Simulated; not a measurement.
Consider the formal exchange of groups at the Al–C bond: `C[CH2][Al]([OH])[F]` + `[ZnH2]` → `[OH][Al]([F])[ZnH]` + `CC`.

Calculated with an electronic-structure code (gas phase, PBE0-D4/def2-TZVP geometries, no zero-point term in ΔE). CBS: MP2 limit from def2 TZ/QZ plus the TZ coupled-cluster correction, frozen cores. This one scheme is used for every species. Functionals use def2-TZVPP. B3LYP here is the variant with VWN-RPA as its local correlation; programs differ in this. HSE06 is defined as in plane-wave codes. Scalar relativity is left out up to krypton. Each species was taken in one conformer, which may not be the lowest.

```tsv
level	ΔE (kJ/mol)	difference from CCSD(T)/CBS
LDA (SPW92)	-45.7	3.4
PBE-D4	-51.7	-2.6
revPBE-D4	-48.3	0.8
r2SCAN-D4	-44.0	5.1
B97M-V	-43.5	5.6
PBE0-D4	-51.7	-2.6
B3LYP-D4	-48.2	0.9
r2SCANh-D4	-44.8	4.3
r2SCAN0-D4	-46.1	3.0
CAM-B3LYP-D4	-45.4	3.7
ωB97X-V	-46.8	2.3
ωB97M-V	-44.3	4.8
B2PLYP	-49.8	-0.7
PBE-QIDH	-49.1	0.0
PBE	-55.6	-6.5
revPBE	-57.9	-8.8
BLYP	-55.3	-6.2
r2SCAN	-45.2	3.9
PBE0	-55.1	-6.0
B3LYP	-54.3	-5.2
r2SCANh	-46.0	3.1
HSE06	-54.9	-5.8
BHLYP	-54.4	-5.3
CAM-B3LYP	-48.8	0.3
LC-ωPBE	-45.7	3.4
RPA@PBE/def2-TZVPP	-44.0	5.1
HF/def2-SVP	-59.0	-9.9
MP2/def2-SVP	-44.2	4.9
CCSD/def2-SVP	-51.4	-2.3
CCSD(T)/def2-SVP	-50.6	-1.5
HF/def2-TZVPP	-58.1	-9.0
MP2/def2-TZVPP	-40.8	8.3
CCSD/def2-TZVPP	-47.6	1.5
CCSD(T)/def2-TZVPP	-46.0	3.1
HF/def2-QZVPP	-58.2	-9.1
MP2/def2-QZVPP	-42.6	6.5
SCS-MP2/def2-QZVPP	-45.8	3.3
HF/CBS(def2)	-58.3	-9.2
MP2/CBS(def2)	-43.8	5.3
CCSD/CBS(def2)	-50.6	-1.5
CCSD(T)/CBS	-49.1	0
```

Largest T1 diagnostic among the species: 0.016.

The D4 term adds +6.1 kJ/mol with B3LYP and +3.4 kJ/mol with PBE0; it sums over pairs of atoms, weighted by their polarisabilities, and B3LYP, whose exchange is more repulsive, gets the larger term. Leaving LDA and LC-ωPBE aside and taking each functional with its dispersion term where it has one, the values, not all of them listed here, spread over 8.3 kJ/mol, from HSE06-D4 to B97M-V. LDA lies +9.9 kJ/mol from PBE without D4. In def2-TZVPP, CCSD(T) changes the Hartree–Fock value by +12.1 kJ/mol (the triples alone add +1.5 kJ/mol) and MP2 changes it by +17.3 kJ/mol.

CCSD(T)/CBS has its own doubt, a few kJ/mol, so smaller differences from it don't rank the levels.

Wall-clock times of runs on species here (3 to 11 atoms): revPBE-D4/def2-TZVPP single point (4 runs), 0.6 to 2.4 s each on 2 to 4 threads; CAM-B3LYP-D4/def2-TZVPP single point (4 runs), 0.75 to 4.3 s each on 2 to 4 threads; r2SCAN-D4/def2-TZVPP single point (4 runs), 1.1 to 6 s each on 2 to 4 threads; wB97X-V/def2-TZVPP single point (4 runs), 1.9 to 11 s each on 2 to 4 threads; PBE0-D4/def2-TZVP relaxation (4 runs), 2.7 to 62 s each on 2 to 4 threads; CCSD(T)/def2-QZVPP single point, 4.8 min on 2 threads. They ran on Arm Neoverse V1 or Arm Neoverse V2 (where recorded). Some hosts were shared, and the program was a development build.
